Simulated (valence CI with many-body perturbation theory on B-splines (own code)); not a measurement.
**Level structure of Ac82+**

Calculated by relativistic CI+MBPT: five valence electrons over a frozen Dirac-Fock core [He], a basis of 11 s, 11 p, 10 d, 8 f, 5 g, 2 h functions for each j, with the one-electron correlation potential Σ1 (screened to all orders), the two-electron term Σ2, the three-electron term Σ3, Breit, model QED; selected single and double excitations, second order for the rest, scaled by the run's own slope (own B-spline code, finite nucleus).

The last digits are not significant, and no measured levels were compared; by estimate large intervals hold to a few tenths of a per cent, small ones and those within an open d or f shell to about a per cent. Among the levels kept, up to 8600 cm⁻¹ of a level comes from second order outside the variational space, and about a tenth of that is noise between levels of different J, which matters for small intervals.

Levels 181 to 215 of 215, with energies above the lowest level, (2s^2 2p1/2^2 2p3/2) J=3/2. "Leading %" is the weight of the configuration and term that name the level; weights of strongly mixed levels are sums over their largest components and can fall short. In the jj column 3d3/2^4 stands for four electrons in 3d with j = 3/2. Lifetimes count E1, E2, E3, M1 and M2 decay at the calculated energies, and are blank where another channel may lead or the interval is too uncertain; long ones can be off by a factor of two.

```tsv
No.	Configuration	Term	J	E (eV)	Leading %	Lifetime	Leading jj
181	2s.2p3.3d	2F°	5/2	21281	43	245 as	2s 2p1/2 2p3/2^2 3d3/2 (99 %)
182	2s.2p3.3d	2D°	3/2	21285	30	229 as	2s 2p1/2 2p3/2^2 3d3/2 (98 %)
183	2s.2p3.3d	2D°	3/2	21289	42	256 as	2s 2p1/2 2p3/2^2 3d3/2 (99 %)
184	2s.2p3.3d	2P°	1/2	21299	40	236 as	2s 2p1/2 2p3/2^2 3d3/2 (98 %)
185	2s.2p3.3d	6D°	9/2	21308	51	50.7 fs	2s 2p1/2 2p3/2^2 3d5/2 (100 %)
186	2s.2p3.3d	4D°	7/2	21316	45	8.10 fs	2s 2p1/2 2p3/2^2 3d5/2 (99 %)
187	2s.2p3.3d	4D°	1/2	21354	51	400 as	2s 2p1/2 2p3/2^2 3d5/2 (96 %)
188	2s.2p3.3d	4G°	11/2	21355	100	59.2 fs	2s 2p1/2 2p3/2^2 3d5/2 (100 %)
189	2s.2p3.3d	4F°	9/2	21360	70	31.1 fs	2s 2p1/2 2p3/2^2 3d5/2 (100 %)
190	2s.2p3.3d	4D°	5/2	21363	45	281 as	2s 2p1/2 2p3/2^2 3d5/2 (98 %)
191	2s.2p3.3d	4D°	3/2	21370	45	254 as	2s 2p1/2 2p3/2^2 3d5/2 (99 %)
192	2s.2p3.3d	2S°	1/2	21398	51	409 as	2s 2p1/2 2p3/2^2 3d5/2 (96 %)
193	2s.2p3.3d	2F°	7/2	21400	50	369 as	2s 2p1/2 2p3/2^2 3d5/2 (99 %)
194	2s.2p3.3d	2P°	3/2	21408	55	286 as	2s 2p1/2 2p3/2^2 3d5/2 (99 %)
195	2s.2p3.3d	2D°	5/2	21415	52	236 as	2s 2p1/2 2p3/2^2 3d5/2 (98 %)
196	2s.2p3.3d	4P°	5/2	21469	31	606 as	2s 2p1/2 2p3/2^2 3d5/2 (100 %)
197	2s.2p3.3d	4D°	7/2	21484	52	5.15 fs	2s 2p1/2 2p3/2^2 3d5/2 (97 %)
198	2s.2p3.3d	4D°	5/2	21492	37	662 as	2s 2p1/2 2p3/2^2 3d5/2 (99 %)
199	2s.2p3.3d	2G°	9/2	21493	81	6.75 fs	2s 2p1/2 2p3/2^2 3d5/2 (100 %)
200	2s.2p3.3d	2F°	7/2	21500	57	1.75 fs	2s 2p1/2 2p3/2^2 3d5/2 (100 %)
201	2s.2p3.3d	2F°	7/2	21506	47	318 as	2s 2p1/2 2p3/2^2 3d5/2 (100 %)
202	2s.2p3.3d	2D°	3/2	21514	49	288 as	2s 2p1/2 2p3/2^2 3d5/2 (99 %)
203	2s.2p3.3d	2F°	5/2	21516	39	955 as	2s 2p1/2 2p3/2^2 3d5/2 (100 %)
204	2s.2p3.3d	2P°	3/2	21518	36	1.37 fs	2s 2p1/2 2p3/2^2 3d5/2 (98 %)
205	2s.2p3.3d	2S°	1/2	21519	46	262 as	2s 2p1/2 2p3/2^2 3d5/2 (98 %)
206	2s.2p3.3d	2P°	3/2	21533	35	169 as	2s 2p1/2 2p3/2^2 3d5/2 (99 %)
207	2s.2p3.3d	2D°	5/2	21534	44	177 as	2s 2p1/2 2p3/2^2 3d5/2 (99 %)
208	2s2.2p2.4s	4P	3/2	21558	86	3.10 fs	2s^2 2p1/2 2p3/2 4s (100 %)
209	2s2.2p2.4s	2P	1/2	21562	67	2.07 fs	2s^2 2p1/2 2p3/2 4s (100 %)
210	2s2.2p2.4s	2D	5/2	21576	66	2.98 fs	2s^2 2p1/2 2p3/2 4s (100 %)
211	2s2.2p2.4s	2D	3/2	21578	65	2.20 fs	2s^2 2p1/2 2p3/2 4s (100 %)
212	2p4.3p	4D°	7/2	21580	65	1.21 fs	2p1/2^2 2p3/2^2 3p3/2 (96 %)
213	2p4.3p	2D°	5/2	21580	50	1.12 fs	2p1/2^2 2p3/2^2 3p3/2 (96 %)
214	2p4.3p	2P°	1/2	21581	50	1.07 fs	2p1/2^2 2p3/2^2 3p3/2 (97 %)
215	2s2.2p2.4p	4P°	1/2	21614	49	4.06 fs	2s^2 2p1/2 2p3/2 4p1/2 (100 %)
```

The calculation behind this took 2.4 min of wall time on one thread of Arm Neoverse V1. The host was shared with other jobs.
